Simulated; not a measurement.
All-electron atom: Ga+ in [Ar] 3d9 4s2 5s1 (not the ground configuration). All-electron calculation, scalar-relativistic Kohn-Sham, LDA (Slater exchange, Perdew-Wang correlation), spin-polarised, spherical densities, finite nucleus; open shells are filled with parallel spins first; Fermi nuclear charge, rms radius 3.9973 fm. Program: a radial shooting solver on a logarithmic mesh with Libxc functionals.

Local quantities along the radius. ELF = 1/(1 + alpha^2) is the electron localisation function; alpha = (tau - tau_W)/tau_unif compares the Pauli kinetic energy density with that of the uniform gas (summed over spins). tau is taken from the large components.

```
   r/bohr * ELF (the largest magnitude, 1, reaches the edge; | marks zero)
 0.001871 |                                                      *
 0.002516 |                                                      *
 0.003382 |                                                      *
 0.004511 |                                                      *
 0.006065 |                                                      *
 0.008154 |                                                      *
  0.01088 |                                                      *
  0.01462 |                                                      *
  0.01966 |                                                      *
  0.02622 |                                                     *
  0.03525 |                                                  *
   0.0474 |                                      *
  0.06321 |                   *
  0.08499 |                *
   0.1143 |                               *
   0.1524 |                                          *
   0.2049 |                                        *
   0.2755 |                 *
   0.3674 |              *
    0.494 |                                    *
   0.6642 |                                         *
   0.8858 |                                 *
    1.191 |               *
    1.601 |            *
    2.136 |                       *
    2.871 |   *
     3.86 |          *
    5.149 |                                                     *
    6.923 |                                                      *
    9.307 |                                                      *
    12.41 |                                                      *
```

On this mesh the ELF has minima near r = 0.074, 0.32, 1.4, 3.3 bohr, which separate the shells, and maxima near 0.18 (0.80), 0.66 (0.77), 2.1 (0.44).

Self-consistent cycle (total energy in hartree, residual of the potential): 1: -1937.642004, 4e+00; 2: -1939.308833, 2e+00; 3: -1939.809800, 4e-01; 4: -1939.816002, 3e-01; 5: -1939.824564, 2e-01; 6: -1939.830924, 7e-03; 7: -1939.830936, 1e-03; 8: -1939.830935, 4e-04; 9: -1939.830935, 9e-05; 10: -1939.830935, 4e-05; 11: -1939.830935, 2e-05; 12: -1939.830935, 6e-07; 13: -1939.830935, 1e-08; 14: -1939.830935, 2e-09.

The run behind this took 0.18 s on one thread (processor not recorded).
